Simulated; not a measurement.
A set of 12 reactions (group exchange), with CCSD(T)/CBS values in kJ/mol:

```tsv
reaction	ΔE
`[CH3][AlH][SiH2]Cl` + `Cl[CH2][SnH3]` → `[CH3][AlH][SiH2][SnH3]` + `ClCCl`	99.6
`C[Se][SiH2]Cl` + `[AlH3]` → `[AlH2][SiH2]Cl` + `C[SeH]`	67.7
`O=CO[SiH2]F` + `C[CH]([AlH2])CN` → `C[CH]([AlH2])[SiH2]F` + `NCOC=O`	67.3
`C=C[SiH](N)OC` + `CCC(Cl)Cl` → `C=C[Si](N)(Cl)OC` + `CCCCl`	-179.4
`C#C/C=C/C` + `[AlH3]` → `C/C=[CH]/[AlH2]` + `C#C`	-19.8
`FC[B](Cl)[GaH2]` + `[CH3][SbH][OH]` → `[CH3][Sb]([OH])[GaH2]` + `FCBCl`	-52.9
`[CH3][GaH][BH]CO` + CH₃OH → `[CH3][GaH][CH2]O` + `BCO`	31.2
`C#CC1CC1` + `C[CH2][SnH3]` → `C#C[CH](C)[SnH3]` + `C1CC1`	0.4
`BC([SiH3])B[SiH3]` + `C=N` → `N=CB[SiH3]` + `BC[SiH3]`	40.3
`FC[B](Cl)[GaH2]` + `C[SiH](C)C` → `C[Si](C)(C)[GaH2]` + `FCBCl`	-7.7
`[SiH3]CC=S` + `[NH2][GaH][SiH3]` → `[NH2][GaH][SiH2][SiH3]` + `CC=S`	-10.0
`Cl[BH][ZnH]` + CH₄ → `C[BH][ZnH]` + HCl	104.9
```

Calculated with an electronic-structure code (gas phase, PBE0-D4/def2-TZVP geometries, no zero-point term in ΔE). CCSD(T)/CBS is the MP2 limit (def2-TZVPP, def2-QZVPP) plus CCSD(T) − MP2 in def2-TZVPP, frozen cores. This one scheme is used for every species. Double bonds are as drawn, so ΔE can hold a change between cis and trans. Functionals use def2-TZVPP. B3LYP here is the variant with VWN-RPA as its local correlation; programs differ in this. Elements past krypton have def2 core potentials. For Ga, Sb, Se, Sn outer-core shells are correlated without core-valence functions, which leaves a few kJ/mol of doubt a bond. Scalar relativity is left out up to krypton. Each species was taken in one conformer, which may not be the lowest. Close contacts that the SMILES don't draw, and that count in the energies: F···Al 2.07 Å in `C[CH]([AlH2])[SiH2]F`; O···Ga 2.46 Å in `[CH3][GaH][BH]CO`; O···B 1.68 Å in `BCO`.

(1) Give the mean, mean absolute and largest difference (level minus CCSD(T)/CBS, kJ/mol) for: PBE-D4, PBE0-D4, B3LYP-D4, ωB97X-V, B2PLYP, PBE, r2SCAN, PBE0, B3LYP, HF/def2-TZVPP, CCSD/def2-TZVPP, CCSD(T)/def2-TZVPP, HF/def2-QZVPP, SCS-MP2/def2-QZVPP. (Best estimate.)

The largest T1 diagnostic in the set is 0.016, for `CC=S` (customary mark 0.02).

CCSD(T)/CBS is a level of theory with its own doubt, and the functionals carry their triple-zeta basis error, so these figures describe this set and don't rank the functionals.

## Answers

(1) Computed: 
```
             level  mean  mean absolute  largest
            PBE-D4  -4.0            8.4    -21.9
           PBE0-D4  -3.1            5.7    -15.2
          B3LYP-D4  -1.3            3.6      9.8
           ωB97X-V  -1.0            2.8     -9.9
            B2PLYP  -1.0            3.3    -13.1
               PBE  -4.8            9.3    -22.0
            r2SCAN  -2.1            4.3    -16.2
              PBE0  -3.8            6.4    -15.3
             B3LYP  -2.7            5.6    -22.4
     HF/def2-TZVPP   1.2           10.5    -35.4
   CCSD/def2-TZVPP  -0.3            2.5     -6.8
CCSD(T)/def2-TZVPP  -0.3            1.4     -4.8
     HF/def2-QZVPP   1.4           10.6    -35.2
SCS-MP2/def2-QZVPP   1.6            3.5      6.9
```

Wall-clock times of runs on species here (2 to 16 atoms): PBE-D4/def2-TZVPP single point (45 runs), 0.25 to 19 s each on 2 to 4 threads, plus one NVIDIA H100 GPU for 5 of the runs; B3LYP-D4/def2-TZVPP single point (45 runs), 0.25 to 21 s each on 2 to 4 threads, plus one NVIDIA H100 GPU for 5 of the runs; wB97X-V/def2-TZVPP single point (45 runs), 0.6 to 27 s each on 2 to 4 threads, plus one NVIDIA H100 GPU for 5 of the runs; MP2/def2-QZVPP single point (36 runs), 5.5 to 59 s each on 2 to 4 threads, plus one NVIDIA H100 GPU for 5 of the runs; PBE0-D4/def2-TZVP relaxation (45 runs), 0.65 s to 7.7 min each on 2 to 4 threads, plus one NVIDIA H100 GPU for 5 of the runs; PBE0-D4/def2-TZVP vibrational analysis (36 runs), 1.5 s to 5.8 min each on 2 to 4 threads. They ran on various AMD EPYC, Arm Neoverse and Intel Xeon processors (where recorded). Some hosts and some GPUs were shared with other jobs. The program was a development build.
